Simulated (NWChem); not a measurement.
System: InNH$_{5}$Cl; SMILES of its parts N.[Cl][InH2]

NWChem printed, in part:

```
             Northwest Computational Chemistry Package (NWChem) 7.3.0
             --------------------------------------------------------

                             Geometry "geometry" -> ""
                             -------------------------

 Output coordinates in angstroms (scale by  1.889725989 to convert to a.u.)

  No.       Tag          Charge          X              Y              Z
 ---- ---------------- ---------- -------------- -------------- --------------
    1 In                  49.0000    -0.49227800    -0.47264300    -0.01229200
    2 H                    1.0000    -1.09077100    -1.22475700     1.42011000
    3 H                    1.0000    -0.95015800    -0.64082700    -1.66680400
    4 Cl                  17.0000     0.47536900     1.70100200     0.44323300
    5 N                    7.0000     1.75040800    -1.22935900    -0.05260300
    6 H                    1.0000     2.09515400    -1.58151400    -0.94506300
    7 H                    1.0000     2.02003000    -1.88856500     0.67684800
    8 H                    1.0000     2.21171600    -0.33517000     0.13810400

 Effective nuclear repulsion energy (a.u.)     363.5660595198

                                 NWChem DFT Module
                                 -----------------

 Summary of "ao basis" -> "ao basis" (spherical)
 ------------------------------------------------------------------------------
       Tag                 Description            Shells   Functions and Types
 ---------------- ------------------------------  ------  ---------------------
 In                        def2-svpd                12       32   5s4p3d
 H                         def2-svpd                 4        8   2s2p
 Cl                        def2-svpd                11       27   5s4p2d
 N                         def2-svpd                 8       20   4s2p2d

            General Information
            -------------------
          SCF calculation type: DFT
          Wavefunction type:  closed shell.
          No. of atoms     :     8
          No. of electrons :    50
           Alpha electrons :    25
            Beta electrons :    25
          Charge           :     0
          Spin multiplicity:     1
          Use of symmetry is: off; symmetry adaption is: off
          Maximum number of iterations: 150
          AO basis - number of functions:   119
                     number of shells:    51
          Convergence on energy requested:  1.00D-06
          Convergence on density requested:  1.00D-05
          Convergence on gradient requested:  5.00D-04

              XC Information
              --------------
                         B3LYP Method XC Potential
                     Hartree-Fock (Exact) Exchange  0.200
                        Slater Exchange Functional  0.800 local
                    Becke 1988 Exchange Functional  0.720 non-local
              Lee-Yang-Parr Correlation Functional  0.810
                  VWN I RPA Correlation Functional  0.190 local

             Grid Information
             ----------------
          Grid used for XC integration:  medium
          Radial quadrature: Mura-Knowles
          Angular quadrature: Lebedev.
          Tag              B.-S. Rad. Rad. Pts. Rad. Cut. Ang. Pts.
          ---              ---------- --------- --------- ---------
          In                  1.55      123          12.0       590
          H                   0.35       45          12.0       434
          Cl                  1.00       88          13.0       590
          N                   0.65       49          12.0       434
          Grid pruning is: on
          Number of quadrature shells:   485
          Spatial weights used:  Erf1

      Superposition of Atomic Density Guess
      -------------------------------------

 Sum of atomic energies:        -734.11923732

      Non-variational initial energy
      ------------------------------

 Total energy =    -705.969773
 1-e energy   =   -1410.262510
 2-e energy   =     521.155939
 HOMO         =      -0.333348
 LUMO         =       0.022591

   convergence    iter        energy       DeltaE   RMS-Dens  Diis-err
 ---------------- ----- ----------------- --------- --------- ---------
 d= 0,ls=0.0,diis     1   -708.0140026384 -8.91D+02  1.04D-02  3.39D-01
 d= 0,ls=0.0,diis     2   -708.0282277325 -1.42D-02  4.91D-03  2.01D-01
 d= 0,ls=0.0,diis     3   -708.0557273410 -2.75D-02  1.51D-03  2.64D-02
 d= 0,ls=0.0,diis     4   -708.0595368668 -3.81D-03  1.61D-04  1.94D-04
 d= 0,ls=0.0,diis     5   -708.0595593775 -2.25D-05  4.72D-05  1.01D-05
  Resetting Diis
 d= 0,ls=0.0,diis     6   -708.0595604264 -1.05D-06  9.55D-06  2.12D-06
 d= 0,ls=0.0,diis     7   -708.0595606540 -2.28D-07  5.98D-06  1.77D-07

         Total DFT energy =     -708.059560654027
      One electron energy =    -1413.110994749047
           Coulomb energy =      575.720607774374
    Exchange-Corr. energy =      -53.805972240659
 Nuclear repulsion energy =      183.136798561305

 Numeric. integr. density =       49.999974909074

                       DFT Final Molecular Orbital Analysis
                       ------------------------------------

 Vector   23  Occ=2.000000D+00  E=-3.064328D-01
              MO Center=  2.7D-02,  8.3D-01,  2.6D-01, r^2= 3.8D+00
   Bfn.  Coefficient  Atom+Function         Bfn.  Coefficient  Atom+Function
  ----- ------------  ---------------      ----- ------------  ---------------
    61      0.449243  4 Cl py                58      0.362087  4 Cl py
     4      0.242428  1 In s                 13     -0.220591  1 In py
    55      0.210579  4 Cl py                12     -0.159490  1 In px
    33      0.157416  2 H  s                 41      0.156363  3 H  s
    60      0.145566  4 Cl px                79     -0.131780  5 N  s

 Vector   24  Occ=2.000000D+00  E=-2.856990D-01
              MO Center=  4.9D-01,  1.5D+00,  4.1D-01, r^2= 1.8D+00
   Bfn.  Coefficient  Atom+Function         Bfn.  Coefficient  Atom+Function
  ----- ------------  ---------------      ----- ------------  ---------------
    60      0.543550  4 Cl px                57      0.422638  4 Cl px
    54      0.244974  4 Cl px                61     -0.228976  4 Cl py
    58     -0.174024  4 Cl py                63      0.115020  4 Cl px
    55     -0.101141  4 Cl py                78     -0.084260  5 N  s
    80     -0.077503  5 N  px                79      0.069460  5 N  s

 Vector   25  Occ=2.000000D+00  E=-2.707678D-01
              MO Center=  1.8D-02,  8.4D-01,  2.6D-01, r^2= 3.9D+00
   Bfn.  Coefficient  Atom+Function         Bfn.  Coefficient  Atom+Function
  ----- ------------  ---------------      ----- ------------  ---------------
    62      0.502792  4 Cl pz                59      0.387445  4 Cl pz
    56      0.223857  4 Cl pz                33     -0.199484  2 H  s
    41      0.199396  3 H  s                 14     -0.195543  1 In pz
    65      0.113829  4 Cl pz                19     -0.099277  1 In d -1
    34     -0.099102  2 H  s                 42      0.099047  3 H  s

 Vector   26  Occ=0.000000D+00  E=-3.434324D-02
              MO Center=  1.0D+00, -1.4D+00, -1.2D-01, r^2= 7.7D+00
   Bfn.  Coefficient  Atom+Function         Bfn.  Coefficient  Atom+Function
  ----- ------------  ---------------      ----- ------------  ---------------
    79      0.971887  5 N  s                  5      0.796442  1 In s
    15      0.667448  1 In px                97     -0.394342  6 H  s
   105     -0.394160  7 H  s                 53     -0.384301  4 Cl s
    77     -0.286685  5 N  s                110     -0.239740  7 H  py
    12      0.225370  1 In px               103     -0.225932  6 H  pz

 Vector   27  Occ=0.000000D+00  E=-1.297709D-02
              MO Center= -1.2D-01, -6.0D-02,  8.3D-02, r^2= 8.1D+00
   Bfn.  Coefficient  Atom+Function         Bfn.  Coefficient  Atom+Function
  ----- ------------  ---------------      ----- ------------  ---------------
     4      0.781267  1 In s                 16      0.621840  1 In py
    79      0.531420  5 N  s                 64      0.394332  4 Cl py
    15      0.367595  1 In px                53     -0.358291  4 Cl s
     3      0.349724  1 In s                  5      0.317232  1 In s
    52     -0.288202  4 Cl s                113     -0.288349  8 H  s

 Vector   28  Occ=0.000000D+00  E= 3.855454D-03
              MO Center= -8.9D-01, -4.8D-01, -3.2D-02, r^2= 1.0D+01
   Bfn.  Coefficient  Atom+Function         Bfn.  Coefficient  Atom+Function
  ----- ------------  ---------------      ----- ------------  ---------------
     5      1.618891  1 In s                  4     -1.036535  1 In s
    53     -0.680322  4 Cl s                 16      0.547808  1 In py
     3     -0.436555  1 In s                  1      0.265808  1 In s
    79     -0.247112  5 N  s                 64      0.232111  4 Cl py
    34      0.229947  2 H  s                 42      0.230147  3 H  s

     Multipole analysis of the density
     ---------------------------------

     L   x y z        total         alpha         beta         nuclear
     -   - - -        -----         -----         ----         -------
     0   0 0 0      0.000000    -25.000000    -25.000000     50.000000

     1   1 0 0      1.137212    -12.926175    -12.926175     26.989562
     1   0 1 0     -1.809814     -5.360111     -5.360111      8.910408
     1   0 0 1     -0.290295     -6.316807     -6.316807     12.343318

     2   2 0 0    -27.880332    -95.775809    -95.775809    163.671286
     2   1 1 0     -5.671985      1.370272      1.370272     -8.412529
     2   1 0 1     -0.506445     -5.238040     -5.238040      9.969635
     2   0 2 0    -35.131910   -147.105080   -147.105080    259.078249
     2   0 1 1     -0.517763    -23.275423    -23.275423     46.033082
     2   0 0 2    -35.745885    -34.884732    -34.884732     34.023579

 *** CALLING NEW AORESP DRIVER FOR CLOSED AND OPEN SHELLS ***
 Entering AOResponse driver routine

--------------------------------------------------------------------------------

          -----------------------------------------------
          Solving response equations for perturbing field
          -----------------------------------------------

 number of frequencies:     1
 frequency in a.u.:  0.0000000E+00
 Perturbing field: electric
 Using El. Dipole Length Gauge

 Setting up CPKS with frequency omega =      0.00000000 a.u.

 STATIC response

                                NWChem CPHF Module
                                ------------------

  scftype          =     RHF
  nclosed          =       25
  nopen            =        0
  variables        =     2350
  # of vectors     =        3
  tolerance        = 0.10D-03
  level shift      = 0.00D+00
  max iterations   =       50
  max subspace     =       30

 SCF residual:    8.4287870165692075E-004

Iterative solution of linear equations
  No. of variables     2350
  No. of equations        3
  Maximum subspace       30
        Iterations       50
       Convergence  1.0D-04

   iter   nsub   residual    time
   ----  ------  --------  ---------
     1      3    2.47D+00      45.5
     2      6    1.50D+00      56.9
     3      9    3.02D-01      68.5
     4     12    6.24D-02      79.9
     5     15    8.16D-03      91.6
     6     18    1.30D-03     103.8
     7     21    3.09D-04     115.6
     8     24    3.70D-05     128.5

 Electric Dipole Response Matrix (nonzero elements):

              1        2        3
    1   65.9862   3.2586   0.6792
    2    3.2587  71.5225   1.4401
    3    0.6792   1.4401  64.9949

 ------------------------------------------
 average:        67.50121 + I       0.00000

 DFT Linear Response polarizability / au
 Frequency  =       0.0000000 / au
              X              Y              Z
 -----------------------------------------------
 X      65.9861993      3.2586420      0.6791944
 Y       3.2586574     71.5224749      1.4400835
 Z       0.6791975      1.4400828     64.9949443
 -----------------------------------------------
 Eigenvalues =      64.4780403     73.3339976     64.6915806
 Isotropic   =      67.5012061
 Anisotropic =       8.7511414
 -----------------------------------------------

 Magnetic Dipole Response Matrix (nonzero elements):

 Exiting AOResponse driver routine
```

Level: B3LYP/def2-SVPD with def2 effective core potentials on In. Coordinates come from a PBE0/def2-SVP optimisation. def2 effective core potentials on In; no spin-orbit coupling.

Problem. Write an input that gives this output.

Solution. This is not unique; one that fits is the input that was run:
```
start job
memory heap 200 mb stack 900 mb global 1100 mb
geometry units angstroms noautosym nocenter noautoz
  In    -0.492278    -0.472643    -0.012292
  H     -1.090771    -1.224757     1.420110
  H     -0.950158    -0.640827    -1.666804
  Cl     0.475369     1.701002     0.443233
  N      1.750408    -1.229359    -0.052603
  H      2.095154    -1.581514    -0.945063
  H      2.020030    -1.888565     0.676848
  H      2.211716    -0.335170     0.138104
end
basis spherical
  * library def2-svpd
end
ecp
  In library def2-ecp
end
dft
  xc b3lyp
  iterations 150
end
property
  response 1 0.0
end
task dft property
```
